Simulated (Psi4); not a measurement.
C4H16Al2N2, singlet, at a GFN2-xTB geometry (such geometries of metal compounds can be far from the true shape); BLYP/STO-3G (Psi4).

Here is a job for Psi4.
```
memory 2 GB

molecule mol {
0 1
  Al    1.419994   -0.022613   -0.000459
  Al   -1.419994    0.022614    0.001247
  N     0.021838    1.370920    0.008562
  H     0.031255    1.992690   -0.797275
  H     0.031991    1.977680    0.825875
  C     2.299819   -0.034306    1.783849
  H     2.934029   -0.915617    1.921278
  H     1.603138   -0.022114    2.628962
  H     2.961775    0.826718    1.919014
  C     2.272138   -0.038518   -1.797930
  H     2.903808   -0.920217   -1.944207
  H     2.931556    0.822237   -1.946470
  H     1.560884   -0.028274   -2.630797
  N    -0.021825   -1.370893    0.012124
  H    -0.032243   -1.994739   -0.792095
  H    -0.030962   -1.975544    0.831010
  C    -2.297601    0.038909    1.786610
  H    -2.959387   -0.821763    1.924817
  H    -2.931641    0.920573    1.922554
  H    -1.599871    0.028895    2.630885
  C    -2.274369    0.033886   -1.795199
  H    -2.933971   -0.827248   -1.940701
  H    -1.564151    0.021493   -2.628920
  H    -2.906223    0.915206   -1.942964
}

set basis sto-3g
set reference rks

energy('blyp')
print_variables()
```

Output, abridged:

```
   => Loading Basis Set <=

    Name: STO-3G
    Role: ORBITAL
    Keyword: BASIS

         ---------------------------------------------------------
                                   SCF
               by Justin Turney, Rob Parrish, Andy Simmonett
                          and Daniel G. A. Smith
                              RKS Reference
         ---------------------------------------------------------

  ==> Geometry <==

    Molecular point group: c1
    Full point group: C1

    Geometry (in Angstrom), charge = 0, multiplicity = 1:

       Center              X                  Y                   Z               Mass
    ------------   -----------------  -----------------  -----------------  -----------------
         AL           1.419993911439    -0.022613225038    -0.000593886047    26.981538530000
         AL          -1.419994088561     0.022613774962     0.001112113953    26.981538530000
         N            0.021837911439     1.370919774962     0.008427113953    14.003074004430
         H            0.031254911439     1.992689774962    -0.797409886047     1.007825032230
         H            0.031990911439     1.977679774962     0.825740113953     1.007825032230
         C            2.299818911439    -0.034306225038     1.783714113953    12.000000000000
         H            2.934028911439    -0.915617225038     1.921143113953     1.007825032230
         H            1.603137911439    -0.022114225038     2.628827113953     1.007825032230
         H            2.961774911439     0.826717774962     1.918879113953     1.007825032230
         C            2.272137911439    -0.038518225038    -1.798064886047    12.000000000000
         H            2.903807911439    -0.920217225038    -1.944341886047     1.007825032230
         H            2.931555911439     0.822236774962    -1.946604886047     1.007825032230
         H            1.560883911439    -0.028274225038    -2.630931886047     1.007825032230
         N           -0.021825088561    -1.370893225038     0.011989113953    14.003074004430
         H           -0.032243088561    -1.994739225038    -0.792229886047     1.007825032230
         H           -0.030962088561    -1.975544225038     0.830875113953     1.007825032230
         C           -2.297601088561     0.038908774962     1.786475113953    12.000000000000
         H           -2.959387088561    -0.821763225038     1.924682113953     1.007825032230
         H           -2.931641088561     0.920572774962     1.922419113953     1.007825032230
         H           -1.599871088561     0.028894774962     2.630750113953     1.007825032230
         C           -2.274369088561     0.033885774962    -1.795333886047    12.000000000000
         H           -2.933971088561    -0.827248225038    -1.940835886047     1.007825032230
         H           -1.564151088561     0.021492774962    -2.629054886047     1.007825032230
         H           -2.906223088561     0.915205774962    -1.943098886047     1.007825032230

  Running in c1 symmetry.

  Rotational constants: A =      0.05828  B =      0.03281  C =      0.02578 [cm^-1]
  Rotational constants: A =   1747.06622  B =    983.48593  C =    772.96571 [MHz]
  Nuclear repulsion =  546.266102933976299

  Charge       = 0
  Multiplicity = 1
  Electrons    = 80
  Nalpha       = 40
  Nbeta        = 40

  ==> Algorithm <==

  SCF Algorithm Type is DF.
  DIIS enabled.
  MOM disabled.
  Fractional occupation disabled.
  Guess Type is SAD.
  Energy threshold   = 1.00e-06
  Density threshold  = 1.00e-06
  Integral threshold = 1.00e-12

  ==> Primary Basis <==

  Basis Set: STO-3G
    Blend: STO-3G
    Number of shells: 44
    Number of basis functions: 64
    Number of Cartesian functions: 64
    Spherical Harmonics?: true
    Max angular momentum: 1

  ==> DFT Potential <==

   => LibXC <=

    Version 7.1.2
    S. Lehtola, C. Steigemann, M. J. T. Oliveira, and M. A. L. Marques,  SoftwareX 7, 1–5 (2018) (10.1016/j.softx.2017.11.002)

   => Composite Functional: BLYP <=

[...]

    Name: (STO-3G AUX)
    Role: JKFIT
    Keyword: DF_BASIS_SCF

  ==> Integral Setup <==

  SCF_SUBTYPE=INCORE selected. In-core MEM_DF algorithm will be used.
  Using in-core AOs.

  ==> MemDFJK: Density-Fitted J/K Matrices <==

    J tasked:                   Yes
    K tasked:                    No
    wK tasked:                   No
    Algorithm:                 Core
    Schwarz Cutoff:           1E-12
    Mask sparsity (%):       2.7344
    Fitting Condition:        1E-10

   => Auxiliary Basis Set <=

  Basis Set: (STO-3G AUX)
    Blend: DEF2-UNIVERSAL-JKFIT
    Number of shells: 322
    Number of basis functions: 998
    Number of Cartesian functions: 1172
    Spherical Harmonics?: true
    Max angular momentum: 4

  Minimum eigenvalue in the overlap matrix is 2.3235244057E-01.
  Reciprocal condition number of the overlap matrix is 9.8387159421E-02.
    Using symmetric orthogonalization.

  ==> Pre-Iterations <==

  SCF Guess: Superposition of Atomic Densities via on-the-fly atomic UHF (no occupation information).

   -------------------------
    Irrep   Nso     Nmo
   -------------------------
     A         64      64
   -------------------------
    Total      64      64
   -------------------------

  ==> Iterations <==

                           Total Energy        Delta E     RMS |[F,P]|

   @DF-RKS iter SAD:  -742.42857781487555   -7.42429e+02   0.00000e+00
   @DF-RKS iter   1:  -747.14385976220171   -4.71528e+00   6.85270e-03 ADIIS/DIIS
   @DF-RKS iter   2:  -747.09352679022970    5.03330e-02   8.22761e-03 ADIIS/DIIS
   @DF-RKS iter   3:  -747.26298371999724   -1.69457e-01   7.04335e-04 ADIIS/DIIS
   @DF-RKS iter   4:  -747.26408878005918   -1.10506e-03   2.88396e-04 ADIIS/DIIS
   @DF-RKS iter   5:  -747.26429548884755   -2.06709e-04   5.57871e-05 DIIS
   @DF-RKS iter   6:  -747.26430371417212   -8.22532e-06   5.74303e-06 DIIS
   @DF-RKS iter   7:  -747.26430382975013   -1.15578e-07   2.52904e-07 DIIS
  Energy and wave function converged.

  ==> Post-Iterations <==

   Electrons on quadrature grid:
      Ntotal   =   79.9999840205 ; deviation = -1.598e-05

    Orbital Energies [Eh]
    ---------------------

    Doubly Occupied:

[...]
      40A     -0.125245

    Virtual:

[...]
    Final Occupation by Irrep:
              A
    DOCC [    40 ]
    NA   [    40 ]
    NB   [    40 ]

  @DF-RKS Final Energy:  -747.26430382975013

   => Energetics <=

    Nuclear Repulsion Energy =            546.2661029339762990
    One-Electron Energy =               -2120.5908227361787795
    Two-Electron Energy =                 905.9731438822128666
    DFT Exchange-Correlation Energy =     -78.9127279097605481
    Empirical Dispersion Energy =           0.0000000000000000
    VV10 Nonlocal Energy =                  0.0000000000000000
    Total Energy =                       -747.2643038297501334

Computation Completed

Properties will be evaluated at   0.000000,   0.000000,   0.000000 [a0]

Properties computed using the SCF density matrix

 Multipole Moments:

 ------------------------------------------------------------------------------------
     Multipole            Electronic (a.u.)      Nuclear  (a.u.)        Total (a.u.)
 ------------------------------------------------------------------------------------

 L = 1.  Multiply by 2.5417464519 to convert [e a0] to [Debye]
 Dipole X            :          0.0000193           -0.0000134            0.0000059
 Dipole Y            :          0.0000439           -0.0000265            0.0000174
 Dipole Z            :          0.0342924           -0.0204069            0.0138854
 Magnitude           :                                                    0.0138855

 ------------------------------------------------------------------------------------

  Variable Map:
  ----------------------------------------------------------------------------
[...]
  Array Variable Map:
  ----------------------------------------------------------------------------
[...]
[...]
```
